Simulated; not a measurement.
`F[SiH]1C[Se]1`. Charge 0, multiplicity 1.

Cartesian coordinates in Å:
```
F -1.894 0.579 -0.843
Si -0.788 -0.345 -0.171
C 0.785 0.421 0.338
Se 1.061 -0.839 -1.253
H -1.486 -1.348 0.649
H 0.997 1.449 0.063
H 1.325 0.083 1.217
```

(1) What are the harmonic wavenumbers in cm⁻¹ at PBE0-D4/def2-TZVP (finite differences of forces, unscaled)? (Estimate.)

(2) Is this a minimum?

(3) Give the ideal-gas thermochemistry at 298.15 K and 1 bar (rigid rotor, harmonic oscillator; point group C1, symmetry number 1).

(4) And at 400, 500, 600, 800 and 1000 K?

Answers

(1) Computed: 197, 251, 435, 462, 622, 731, 782, 826, 893, 940, 998, 1405, 2289, 3137, 3225.

(2) Yes, all 15 modes are real.

(3) Zero-point energy 102.8 kJ/mol; H(298) − E = 118.3 kJ/mol; entropy 310.9 J/(mol·K), of which translation 170.6, rotation 111.2, vibration 29.1; G(298) − E = 25.7 kJ/mol.

(4) 
```
T (K)  H − E (kJ/mol)  S (J/mol/K)  G − E (kJ/mol)
  400           127.1        336.1            -7.3
  500           137.0        358.2           -42.0
  600           147.8        377.8           -78.9
  800           171.4        411.7          -157.9
 1000           196.8        440.0          -243.2
```

Wall times of runs on this molecule (7 atoms): PBE0-D4/def2-TZVP relaxation, 40 s; PBE0-D4/def2-TZVP vibrational analysis, 2.2 min. They ran on 2 threads of Arm Neoverse V1. The hosts were shared, and the program was a development build.
